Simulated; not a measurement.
Molecule: CHO$_{2}$, charge 0, multiplicity 2. It need not be the lowest isomer of its formula. SMILES: [C]([O])O

Atoms: C1, O2, O3, H4. Bonds: C1-O2, C1-O3, O3-H4.

Optimised bond lengths (Å) and angles (degrees) at several levels: HF/def2-TZVP with the program; SVWN5/def2-TZVP with the program; PBE/def2-TZVP with the program; r2SCAN/def2-TZVP with the program; B3LYP-D3(BJ)/def2-TZVP with the program; PBE0/def2-TZVP with the program; MP2/def2-TZVP with the program.

```csv
coordinate,HF/def2-TZVP,SVWN5/def2-TZVP,PBE/def2-TZVP,r2SCAN/def2-TZVP,B3LYP-D3(BJ)/def2-TZVP,PBE0/def2-TZVP,MP2/def2-TZVP
C1-O2,1.153,1.179,1.188,1.179,1.176,1.174,1.182
C1-O3,1.315,1.326,1.350,1.341,1.340,1.330,1.342
O3-H4,0.945,0.978,0.976,0.968,0.967,0.964,0.969
O2-C1-O3,128.6,126.9,126.7,126.8,127.0,127.4,127.2
C1-O3-H4,110.6,108.6,107.7,108.2,108.8,108.6,107.3
```
